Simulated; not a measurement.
The numbers below are computed, except where a source is named.
Species: Th5+. Configuration: [Hg] 5f(up 0.5, down 0.5) 6p(up 2, down 2) (fractional occupations, a model configuration).

Code: a radial shooting solver on a logarithmic mesh with Libxc functionals. Model: scalar-relativistic Kohn-Sham, BLYP, spin-polarised, spherical densities, point nucleus.

Energy parts (hartree):
total: -26443.5551
kinetic: 30863.0366
electron-nucleus: -66582.9876
Hartree: 9729.6996
exchange-correlation: -453.3037

Orbitals (lengths in bohr, moments of r in powers of bohr; <r^-3> diverges for s and p1/2):
| orbital | occ. | eigenvalue (hartree) | <r^-3> |
|---|---|---|---|
| 1s | 2 | -4046.813 | - |
| 2s | 2 | -751.7738 | - |
| 2p | 6 | -629.0686 | 43330 |
| 3s | 2 | -189.6420 | - |
| 3p | 6 | -155.4023 | 10420 |
| 3d | 10 | -124.7791 | 1180 |
| 4s | 2 | -48.90437 | - |
| 4p | 6 | -37.71586 | 2705 |
| 4d | 10 | -26.14206 | 277.6 |
| 4f | 14 | -13.74831 | 61.18 |
| 5s | 2 | -12.04505 | - |
| 5p | 6 | -8.63539 | 619.8 |
| 5d | 10 | -4.97345 | 51.00 |
| 6s | 2 | -3.30015 | - |
| 6p | 4 | -2.42414 | 116.4 |
| 5f | 1 | -1.73571 | 5.047 |

The highest occupied level is 5f at -47.231 eV. Summed over all electrons, <r^2> = 42.08 bohr^2, which gives a Langevin (diamagnetic) susceptibility term of -33.3 x 10^-6 cm^3/mol.

The calculation behind this took 0.38 s of wall time on one thread (processor not recorded).
